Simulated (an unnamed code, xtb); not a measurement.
# C6H5FO: which of two isomers lies lower

Structure X: `O=CC1=CCC=C1F`, a singlet. Structure Y: `O=C1C=CCC=C1F`, a singlet. Both are isolated molecules in the gas phase, relaxed with r2SCAN-D4/def2-SVP; the shapes shown needn't be the lowest conformers.

X (Å):

```tsv
atom	x (Å)	y (Å)	z (Å)
C	-0.6253	0.3599	-2.8086
C	-0.7282	0.1383	-1.3543
C	-1.0100	1.0786	-0.4091
C	-1.0184	0.4335	0.9392
C	-0.7057	-1.0095	0.6768
C	-0.5452	-1.1391	-0.6579
F	-0.2566	-2.2522	-1.3291
O	-0.7857	1.4393	-3.3375
H	-0.3834	-0.5550	-3.4102
H	-1.1989	2.1347	-0.6110
H	-0.2818	0.9144	1.6134
H	-1.9970	0.5743	1.4401
H	-0.6260	-1.7941	1.4285
```

Y (Å):

```xyz
13

C    -2.2574   -0.4181   -0.5399
C    -1.1439    0.3117   -1.1763
C    -0.3633    1.1742   -0.4946
C    -0.5546    1.4653    0.9537
C    -1.6772    0.7311    1.6006
C    -2.4461   -0.1260    0.9048
F    -3.4490   -0.7817    1.4829
O    -2.9770   -1.2032   -1.1363
H    -0.9915    0.1077   -2.2404
H     0.4546    1.6973   -1.0037
H    -0.6898    2.5583    1.0911
H     0.3923    1.2598    1.4949
H    -1.8809    0.8922    2.6643
```

Quicker runs give these differences E(Y) − E(X): GFN2-xTB −5.3 kcal/mol; HF/STO-3G −6.7 kcal/mol (at GFN2-xTB geometries); r2SCAN-D4/def2-SVP//GFN2-xTB −11.2 kcal/mol.

Task: Estimate E(Y) − E(X) at the level CCSD(T)/def2-SVP + ΔMP2/def2-TZVPP.

Result: Calculated at CCSD(T)/def2-SVP + ΔMP2/def2-TZVPP: E(Y) − E(X) = −9.9 kcal/mol, so structure Y lies lower.

Level by level:

```tsv
level	geometry	E(Y) − E(X) (kcal/mol)	departure from the last row (kcal/mol)	job, with rough time for the two
GFN2-xTB	GFN2-xTB	−5.3	+4.6	optimisation
HF/STO-3G	GFN2-xTB	−6.7	+3.2	single point, 0.32 s
r2SCAN-D4/def2-SVP//GFN2-xTB	GFN2-xTB	−11.2	−1.3	single point, 3.3 s
r2SCAN-D4/def2-SVP	r2SCAN-D4/def2-SVP	−11.1	−1.1	optimisation, 24 s
HF/def2-SVP	r2SCAN-D4/def2-SVP	−10.0	−0.1	part of the CCSD(T) run
MP2/def2-SVP	r2SCAN-D4/def2-SVP	−7.2	+2.8	part of the CCSD(T) run
CCSD(T)/def2-SVP	r2SCAN-D4/def2-SVP	−8.0	+2.0	single point
CCSD(T)/def2-SVP + ΔMP2/def2-TZVPP	r2SCAN-D4/def2-SVP	−9.9		single point, 68 s
```

As drawn, both hold the same kinds of bond in the same numbers. Structure X has a 5-membered ring, Y a 6-membered ring.

The levels shown agree on the order. The largest departure from CCSD(T)/def2-SVP + ΔMP2/def2-TZVPP is that of GFN2-xTB, 4.6 kcal/mol. The last row adds to CCSD(T) the change of the MP2 difference between the two basis sets, here −2.0 kcal/mol.

With thermal terms from frequencies at re-optimised GFN2-xTB minima (ideal gas, soft modes damped towards free rotors, one conformer each, 298.15 K, 1 atm): on the last row, ΔE + ΔZPE = −9.2, ΔH = −9.4, ΔG = −8.9 kcal/mol.

The correlated steps freeze 8 core orbitals. Programs: unnamed code, xtb 6.7.1; the last row on 4 threads of Arm Neoverse V2 on a shared host.

Wall time of the runs with 13 atoms in the input: unnamed code (10 runs), 0.16 to 26 s each. They ran on 4 threads of Arm Neoverse V2. The machines were shared with other jobs. The unnamed code was a development build.
